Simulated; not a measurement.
Reactions of C2H10ClNSi2 (`CN(C)[SiH]([SiH3])Cl`).

Computed with an electronic-structure code on PBE0-D4/def2-TZVP structures; ΔE is electronic, products minus reactants. CBS: MP2 limit from def2 TZ/QZ plus the TZ coupled-cluster correction, frozen cores. This one scheme is used for every species. For Ga outer-core shells are correlated without core-valence functions, which leaves a few kJ/mol of doubt a bond. Scalar relativity is left out up to krypton. One conformer a species, not always the lowest.

Question: Order these by ΔE at CCSD(T)/CBS, lowest first. (Best estimate.)
A. `CN(C)[SiH]([SiH3])Cl` + NH₃ → `N[SiH]([SiH3])Cl` + `CNC`
B. `CN(C)[SiH]([SiH3])Cl` + H–F → `F[SiH]([SiH3])Cl` + `CNC`
C. `CN(C)[SiH]([SiH3])Cl` → `CN(C)[Si]Cl` + SiH₄
D. `CN(C)[SiH]([SiH3])Cl` + CH₃OH → `CO[SiH]([SiH3])Cl` + `CNC`
E. `CN(C)[SiH]([SiH3])Cl` + `SB(Cl)Cl` → `CSB(Cl)Cl` + `CN[SiH]([SiH3])Cl`
F. `CN(C)[SiH]([SiH3])Cl` + `CNBN` → `CN(C)BN` + `CN[SiH]([SiH3])Cl`
G. `CN(C)[SiH]([SiH3])Cl` + `[NH2][Ga]([SH])[Cl]` → `C[NH][Ga]([SH])[Cl]` + `CN[SiH]([SiH3])Cl`
H. `CN(C)[SiH]([SiH3])Cl` → `[SiH3]Cl` + `CN(C)[SiH]`

Answer: B (-64.2 kJ/mol), D (-36.1 kJ/mol), E (-23.6 kJ/mol), F (-2.3 kJ/mol), A (+8.0 kJ/mol), G (+16.2 kJ/mol), C (+116.4 kJ/mol), H (+164.9 kJ/mol).

Largest T1 diagnostic: 0.015, for `CN(C)[SiH]`.

Wall times of runs on species here (2 to 16 atoms): PBE0-D4/def2-TZVP relaxation (19 runs), 0.76 s to 2.3 min each; PBE0-D4/def2-TZVP vibrational analysis (19 runs), 1.2 s to 9.1 min each. They ran on 2 to 8 threads of various AMD EPYC, Arm Neoverse and Intel Xeon processors (where recorded). Some hosts were shared, and the program was a development build.
